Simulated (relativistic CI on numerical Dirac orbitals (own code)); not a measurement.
**Ra44+: q coefficients and field-shift factors**

Calculated at this level of theory: Dirac-Coulomb-Breit CI, separate exchange-only KLI orbitals for each configuration, derivatives by finite differences, unscaled Slater integrals, QED left out (own radial code, finite nucleus).

Configuration list (outside the closed core [Ar] 3d10): 4s²4p⁶4d⁸, 4s²4p⁶4d⁷4f, 4s²4p⁵4d⁹, 4s²4p⁴4d¹⁰, 4s4p⁶4d⁹, 4s²4p⁵4d⁸4f, 4s4p⁶4d⁸4f, 4p⁶4d¹⁰. Levels of other configurations are missing.

With x = (α/α₀)² − 1 an excitation energy changes as ω = ω₀ + qx; K = 2q/ω₀ is the relative enhancement. Terms are leading LS components, so labels can repeat. The field-shift factor is F = δν/δ⟨r²⟩ for the transition from the lowest level.

Lowest level 4s²4p⁶4d⁸ ³F4.

```csv
Level,ω₀ (cm⁻¹),q (cm⁻¹),K,F (GHz/fm²)
4s²4p⁶4d⁸ ¹D2,36278,-82.37,-0.00454,-0.759
4s²4p⁶4d⁸ ¹S0,121389,7452,0.123,1.04
4s²4p⁶4d⁸ ³F3,340337,360500,2.12,20.2
4s²4p⁶4d⁸ ³P2,379577,362100,1.91,20.3
4s²4p⁶4d⁸ ³P1,398076,362200,1.82,21.1
4s²4p⁶4d⁸ ¹G4,402630,357500,1.78,21
4s²4p⁶4d⁸ ³F2,711390,722100,2.03,39.8
4s²4p⁶4d⁸ ³P0,813836,718900,1.77,41.4
4s²4p⁶4d⁷4f ³G°4,2093194,19290,0.0184,60.5
4s²4p⁶4d⁷4f ³D°3,2103627,85160,0.081,58.3
4s²4p⁶4d⁷4f ⁵G°5,2104789,22180,0.0211,61.5
4s²4p⁶4d⁷4f ³P°2,2116067,75380,0.0712,58.5
4s²4p⁶4d⁷4f ³F°2,2126219,40090,0.0377,59.1
4s²4p⁶4d⁷4f ⁵H°6,2130935,20170,0.0189,61.6
4s²4p⁶4d⁷4f ³I°7,2140137,7669,0.00717,61.6
4s²4p⁶4d⁷4f ³D°1,2143449,34350,0.032,57.9
4s²4p⁶4d⁷4f ³G°4,2157555,29130,0.027,60.3
4s²4p⁵4d⁹ ³F°4,2162120,389300,0.36,48.9
4s²4p⁵4d⁹ ¹D°2,2167182,280800,0.259,54.3
4s²4p⁶4d⁷4f ³F°3,2169903,26080,0.024,61.3
4s²4p⁵4d⁹ ³D°3,2187141,223100,0.204,59.1
4s²4p⁶4d⁷4f ³P°0,2193686,19620,0.0179,61.5
4s²4p⁶4d⁷4f ³H°6,2205403,98190,0.089,67.7
```

At this charge energies of transitions that change n are usually good to better than 1 %, and those within a shell (Δn = 0) to a few per cent.
